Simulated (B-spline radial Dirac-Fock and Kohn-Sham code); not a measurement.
# Elastic scattering of 77.3 keV positrons by atomic neptunium

Method: relativistic (Dirac) partial waves in the static field of the Dirac-Fock atom, without polarisation or absorption potentials. Computed with a radial atomic solver.

The run's input, task.json:

```json
{"items": [{
  "Z": 93,
  "q": 0,
  "cfg": [[1, 0, 2], [2, 0, 2], [2, 1, 6], [3, 0, 2], [3, 1, 6], [3, 2, 10], [4, 0, 2], [4, 1, 6], [4, 2, 10], [4, 3, 14], [5, 0, 2], [5, 1, 6], [5, 2, 10], [5, 3, 4], [6, 0, 2], [6, 1, 6], [6, 2, 1], [7, 0, 2]],
  "A": 237,
  "rrms": 5.7436,
  "do": "elastic",
  "energies": [[77300.0, 1]],
  "theta": [0, 0.5, 1, 2, 4, 8, 12, 16, 24, 32, 45, 60, 75, 90, 105, 120, 135, 150, 165, 180]
}]}
```

Command: `python xray2_run.py task.json out`

```
θ (°)  dσ/dΩ (Å²/sr)  Sherman function
    0            385             0.000
  0.5            195             0.000
    1           71.1             0.000
    2           15.9             0.000
    4           2.23             0.000
    8          0.252             0.001
   12         0.0660             0.001
   16         0.0252             0.002
   24        0.00599             0.003
   32        0.00213             0.005
   45       0.000626             0.007
   60       0.000223             0.010
   75       0.000103             0.012
   90       5.65e-05             0.013
  105       3.56e-05             0.013
  120       2.50e-05             0.012
  135       1.92e-05             0.010
  150       1.60e-05             0.007
  165       1.44e-05             0.004
  180       1.39e-05             0.000
```

The total elastic cross section is 0.360 Å², the first transport cross section 0.00181 Å² and the second, weighted with (3/2) sin²θ, 0.00439 Å². The mean deflection is ⟨1 − cos θ⟩ = 0.00501, and 0.049 % of the collisions scatter beyond 90°.

Phase shifts modulo π (rad) for κ = −1 to −5: -0.811, 0.036, 0.544, 0.893, 1.156.
